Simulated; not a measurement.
Computed with an electronic-structure code on PBE0-D4/def2-TZVP structures; ΔE is electronic, products minus reactants. CCSD(T)/CBS is the MP2 limit (def2-TZVPP, def2-QZVPP) plus CCSD(T) − MP2 in def2-TZVPP, frozen cores. This one scheme is used for every species. Functionals use def2-TZVPP. B3LYP here is the variant with VWN-RPA as its local correlation; programs differ in this. One conformer a species, not always the lowest.

Reaction (formal exchange of groups at the Si–N bond): `N[Si](F)(F)[SiH3]` + ethylene → `C=C[Si](F)(F)[SiH3]` + NH₃

```json
{"level": "PBE-D4", "ΔE (kcal/mol)": "13.5", "difference from CCSD(T)/CBS": "-1.8"}
{"level": "r2SCAN-D4", "ΔE (kcal/mol)": "15.2", "difference from CCSD(T)/CBS": "-0.1"}
{"level": "PBE0-D4", "ΔE (kcal/mol)": "14.4", "difference from CCSD(T)/CBS": "-0.9"}
{"level": "B3LYP-D4", "ΔE (kcal/mol)": "15.3", "difference from CCSD(T)/CBS": "0.0"}
{"level": "ωB97X-V", "ΔE (kcal/mol)": "15.5", "difference from CCSD(T)/CBS": "0.2"}
{"level": "ωB97M-V", "ΔE (kcal/mol)": "15.6", "difference from CCSD(T)/CBS": "0.3"}
{"level": "B2PLYP", "ΔE (kcal/mol)": "16.0", "difference from CCSD(T)/CBS": "0.7"}
{"level": "PBE", "ΔE (kcal/mol)": "14.1", "difference from CCSD(T)/CBS": "-1.2"}
{"level": "r2SCAN", "ΔE (kcal/mol)": "15.4", "difference from CCSD(T)/CBS": "0.1"}
{"level": "PBE0", "ΔE (kcal/mol)": "15.0", "difference from CCSD(T)/CBS": "-0.3"}
{"level": "B3LYP", "ΔE (kcal/mol)": "16.2", "difference from CCSD(T)/CBS": "0.9"}
{"level": "HF/def2-TZVPP", "ΔE (kcal/mol)": "18.3", "difference from CCSD(T)/CBS": "3.0"}
{"level": "MP2/def2-TZVPP", "ΔE (kcal/mol)": "15.3", "difference from CCSD(T)/CBS": "0.0"}
{"level": "SCS-MP2/def2-TZVPP", "ΔE (kcal/mol)": "15.6", "difference from CCSD(T)/CBS": "0.3"}
{"level": "CCSD/def2-TZVPP", "ΔE (kcal/mol)": "15.8", "difference from CCSD(T)/CBS": "0.5"}
{"level": "CCSD(T)/def2-TZVPP", "ΔE (kcal/mol)": "15.2", "difference from CCSD(T)/CBS": "-0.1"}
{"level": "HF/def2-QZVPP", "ΔE (kcal/mol)": "18.4", "difference from CCSD(T)/CBS": "3.1"}
{"level": "MP2/def2-QZVPP", "ΔE (kcal/mol)": "15.4", "difference from CCSD(T)/CBS": "0.1"}
{"level": "SCS-MP2/def2-QZVPP", "ΔE (kcal/mol)": "15.7", "difference from CCSD(T)/CBS": "0.4"}
{"level": "HF/CBS(def2)", "ΔE (kcal/mol)": "18.4", "difference from CCSD(T)/CBS": "3.1"}
{"level": "MP2/CBS(def2)", "ΔE (kcal/mol)": "15.4", "difference from CCSD(T)/CBS": "0.1"}
{"level": "CCSD/CBS(def2)", "ΔE (kcal/mol)": "15.9", "difference from CCSD(T)/CBS": "0.6"}
{"level": "CCSD(T)/CBS", "ΔE (kcal/mol)": "15.3", "difference from CCSD(T)/CBS": "0"}
```

Largest T1 diagnostic among the species: 0.013.

In def2-TZVPP, CCSD(T) changes the Hartree–Fock value by −3.1 kcal/mol (the triples alone add −0.6 kcal/mol) and MP2 changes it by −3.0 kcal/mol. From PBE to PBE0 (25 % exact exchange), in def2-TZVPP and without D4, ΔE moves by +0.9 kcal/mol.

CCSD(T)/CBS has its own doubt, a few kJ/mol and more with outer-core shells, so smaller differences from it don't rank the levels.

Wall-clock times of runs on species here (4 to 12 atoms): B97M-V/def2-TZVPP single point (3 runs), 1.2 to 8 s each on 2 to 4 threads; PBE-D4/def2-TZVPP single point (4 runs), 0.65 to 4.1 s each on 2 to 4 threads, plus one NVIDIA H100 GPU for one of the runs; r2SCAN-D4/def2-TZVPP single point (4 runs), 1.1 to 4 s each on 2 to 4 threads, plus one NVIDIA H100 GPU for one of the runs; CCSD(T)/def2-TZVPP single point (4 runs), 1.6 s to 2.4 min each on 2 to 4 threads, plus one NVIDIA H100 GPU for one of the runs; MP2/def2-QZVPP single point (2 runs), 4.8 to 19 s each on 2 to 4 threads, plus one NVIDIA H100 GPU for one of the runs; PBE0-D4/def2-TZVP relaxation (4 runs), 2.4 to 34 s each on 2 to 4 threads, plus one NVIDIA H100 GPU for one of the runs. They ran on AMD EPYC 7R13 or Arm Neoverse V1. The hosts and some GPUs were shared with other jobs. The program was a development build.
